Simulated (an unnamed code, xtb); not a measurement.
One start, two levels: HfI4 (intended: SMILES [I][Hf]([I])([I])[I]), every atom displaced at random, sigma 0.40 A.

```xyz
5

Hf    -0.0168     0.1389     0.4357
I     -0.4125     0.8201    -3.0292
I      0.8609     2.6614     1.2972
I     -2.5266    -1.1292     0.8302
I      2.0949    -2.4911     0.4662
```
Charge 0, spin multiplicity 1.

With GFN2-xTB in xtb the first stationary point (minimum) lies 46.1 kcal/mol below the start; the intended bonds are there; point group Td.

Problem. What does PBE-D3(BJ)/def2-TZVP with def2 ECPs, restricted in the unnamed code give from the same start?

Solution. The same connectivity: the first stationary point (minimum) lies 76.7 kcal/mol below the start; the intended bonds are there; point group Td.
Bond lengths (Å): Hf1–I2 2.690, Hf1–I3 2.690, Hf1–I4 2.690, Hf1–I5 2.690; angles (°): I2–Hf1–I3 109.4, I2–Hf1–I4 109.5, I2–Hf1–I5 109.5, I3–Hf1–I4 109.5, I3–Hf1–I5 109.5, I4–Hf1–I5 109.4. Spin–orbit coupling is left out, which matters for heavy atoms. Bonds are judged by distance (1.2 times the sum of covalent radii, 1.32 for bridging hydrogen, 1.5 where pieces are held stiffly; atoms across a flat four-ring of two O, N, S or halogen bridges, and doubly bridged s-block atoms, are not joined).
